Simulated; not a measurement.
Task: Valence configurations of neutral radium (all share [Rn]). Calculated with a radial shooting solver on a logarithmic mesh with Libxc functionals: Dirac Kohn-Sham, PBE, spin-unpolarised, spherical densities, finite nucleus; open shells fill j = l - 1/2 first; Fermi nuclear charge, rms radius 5.7211 fm. Order these by energy: 5f1 7s1; 7p2; 7s1.5 7p0.5; 7s1 7p1; 6d1 7s1; 6d0.5 7s1.5; 5f1 7p1; 7s2; 5f2; 6d1 7p1.

Result: From the lowest, in eV above it: 7s2 0.000; 6d0.5 7s1.5 0.919; 7s1.5 7p0.5 1.002; 6d1 7s1 1.851; 7s1 7p1 2.025; 6d1 7p1 3.756; 7p2 4.125; 5f1 7s1 4.429; 5f1 7p1 6.802; 5f2 9.541. NIST lists [Rn] 7s2 as the ground configuration; this level of theory agrees among the configurations tried. The energies are those of spherical spin-averaged densities, not of single terms.

Cost: 10 timed runs behind this needed 0.17 to 0.48 s of wall time each (median 0.2 s), on one thread (processor not recorded).
